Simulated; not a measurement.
Family: Si29H36 with surface Si-H replaced by Si-OH. Gas-phase values, no solvent. Each species was relaxed from one start; no search for lower structures was made at this level. All members: neutral, multiplicity 1. Level: PBE-D3(BJ)/def2-SVP.  Orbital energies are measured against the vacuum level.

| species | k (number of OH groups) | LUMO (eV) |
|---|---|---|
| Si29H36 nanodot | 0 | -2.43 |
| Si29H35(OH)1 nanodot, groups spread as far apart as possible | 1 | -2.47 |
| Si29H34(OH)2 nanodot, groups spread as far apart as possible | 2 | -2.52 |
| Si29H32(OH)4 nanodot, groups spread as far apart as possible | 4 | -2.49 |
| Si29H30(OH)6 nanodot, groups spread as far apart as possible | 6 | -2.69 |
| Si29H27(OH)9 nanodot, groups spread as far apart as possible | 9 | withheld |
| Si29H24(OH)12 nanodot, groups spread as far apart as possible | 12 | -3.20 |

**Question.** Fit LUMO = a + b·x to the 6 complete rows by least squares, with x = k, the number of OH groups. Give a, b and the rms residual, and predict the withheld value.

**Answer.** Means of the 6 rows: x̄ = 4.1667, ȳ = -2.6333 eV. Σ(x − x̄)² = 96.833 and Σ(x − x̄)(y − ȳ) = -6.1767, so b = -0.064 and a = ȳ − b·x̄ = -2.367 eV. The rms residual is 0.073 eV. At x = 9 the line gives -2.94 eV. The run for Si29H27(OH)9 nanodot, groups spread as far apart as possible gave -2.89 eV, so the line is off by 0.05 eV, within twice the rms residual.

Codes: unnamed code.
